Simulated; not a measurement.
C3H9AlSi can be A, `C[Si]1([AlH2])CC1`, or B, `C=C(C)[SiH2][AlH2]`.

Program: an electronic-structure code. Geometries: PBE0-D4/def2-TZVP. ΔE: electronic, gas phase. CCSD(T)/CBS is the MP2 limit (def2-TZVPP, def2-QZVPP) plus CCSD(T) − MP2 in def2-TZVPP, frozen cores. Functionals use def2-TZVPP. B3LYP here is the variant with VWN-RPA as its local correlation; programs differ in this. Each species was taken in one conformer, which may not be the lowest.

**Question.** Which isomer does CCSD(T)/CBS put lower? Give the gap. (Best estimate.)

**Answer.** The program gave: A, by 3.8 kcal/mol.

**Question.** Give E(B) − E(A) in kcal/mol with HF/def2-TZVPP, CCSD/def2-TZVPP, B2PLYP, PBE-D4, ωB97M-V, r2SCAN-D4, B3LYP-D4. (An estimate is asked.)

**Answer.** The calculation gave: HF/def2-TZVPP -4.9, CCSD/def2-TZVPP 2.7, B2PLYP 3.5, PBE-D4 7.7, ωB97M-V 5.6, r2SCAN-D4 7.7, B3LYP-D4 2.0. The order is the other way round with HF/def2-TZVPP.

**Question.** Does the order hold for the free energy at 298.15 K (harmonic terms from PBE0-D4)? (An estimate is asked.)

**Answer.** Computed: Yes: G(B) − G(A) = +0.7 kcal/mol, for one conformer each. Modes under 60 cm⁻¹, often nearly free rotors, make the harmonic entropy too high.

Largest T1 diagnostic: 0.012.

In def2-TZVPP, CCSD(T) changes the Hartree–Fock value by +8.5 kcal/mol (the triples alone add +0.8 kcal/mol) and MP2 changes it by +11.8 kcal/mol. Leaving LDA and LC-ωPBE aside and taking each functional with its dispersion term where it has one, the values, not all of them listed here, spread over 6.6 kcal/mol, from BHLYP-D4 to PBE-QIDH. LDA lies +2.9 kcal/mol from PBE without D4.

Wall times of runs on species here (14 atoms): LC-wPBE/def2-TZVPP single point (2 runs), 1.4 to 2.1 s each; r2SCAN-D4/def2-TZVPP single point (2 runs), 2 to 7 s each; wB97M-V/def2-TZVPP single point (2 runs), 5 to 18 s each; CCSD(T)/def2-TZVPP single point (2 runs), 2.8 to 16 min each. They ran on 4 threads of AMD EPYC 9R45 or Arm Neoverse V1 (where recorded). Some hosts were shared with other jobs. The program was a development build.
